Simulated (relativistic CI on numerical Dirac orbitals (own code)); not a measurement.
## Energy levels of Lv115+

These numbers are calculated, not measured: Dirac equation for one electron, model QED (radiative potential, 1s self-energy scaled to tabulated hydrogen-like ionisation energies) (own radial code, finite nucleus).

Configurations in the expansion: 1s, 2s, 2p, 3s, 3p, 3d, 4s, 4p, 4d, 4f, 5s, 5p, 5d, 5f, 5g, 6s, 6p, 6d. Levels of other configurations are missing.

The lowest level is 1s 2S_1/2, with 100 % of that term; Hund's rules for 1s give 2S with J = 1/2, in agreement.

```
No.  Configuration  Term    J  E (eV)    %  Landé g  Lifetime (s)
  1             1s    2S  1/2       0  100    1.395              
  2             2p   2P°  1/2  172130  100    0.501      8.35e-18
  3             2s    2S  1/2  172716  100    1.839              
  4             2p   2P°  3/2  187618  100    1.234      1.11e-17
  5             3p   2P°  1/2  209323  100    0.597      3.42e-17
  6             3s    2S  1/2  209491  100    1.934      2.02e-16
  7             3d    2D  3/2  213922  100    0.754      6.22e-17
  8             3p   2P°  3/2  213931  100    1.289      3.44e-17
  9             3d    2D  5/2  214848  100    1.159      8.13e-17
 10             4p   2P°  1/2  221570  100    0.629      8.66e-17
 11             4s    2S  1/2  221637  100    1.966      3.57e-16
 12             4d    2D  3/2  223459  100    0.774      1.39e-16
 13             4p   2P°  3/2  223463  100    1.309      7.88e-17
 14             4f   2F°  5/2  223855  100    0.833      3.49e-16
 15             4d    2D  5/2  223856  100    1.177      1.83e-16
 16             4f   2F°  7/2  224037  100    1.120      3.82e-16
 17             5p   2P°  1/2  226939  100    0.643      1.76e-16
 18             5s    2S  1/2  226972  100    1.980      6.25e-16
 19             5d    2D  3/2  227883  100    0.783      2.63e-16
 20             5p   2P°  3/2  227884  100    1.318      1.52e-16
 21             5f   2F°  5/2  228086  100    0.842      6.56e-16
 22             5d    2D  5/2  228086  100    1.185      3.47e-16
 23             5g    2G  7/2  228179  100    0.874      1.21e-15
 24             5f   2F°  7/2  228179  100    1.128      7.23e-16
 25             5g    2G  9/2  228233  100    1.097      1.26e-15
 26             6p   2P°  1/2  229740  100    0.651      3.11e-16
 27             6s    2S  1/2  229758  100    1.987      1.03e-15
 28             6d    2D  3/2  230275  100    0.788      4.47e-16
 29             6p   2P°  3/2  230276  100    1.323      2.60e-16
 30             6d    2D  5/2  230393  100    1.190      5.90e-16
```

Energies count from the lowest computed level; ° marks odd parity; lifetimes are radiative, by E1, M1, E2, M2 decay to levels of this space only; some are left blank where a channel outside the calculation adds to the decay or the decay crosses a small, uncertain gap.

Run time: a run of the calculation behind this needed 2.3 s (wall time) on one thread (processor not recorded).
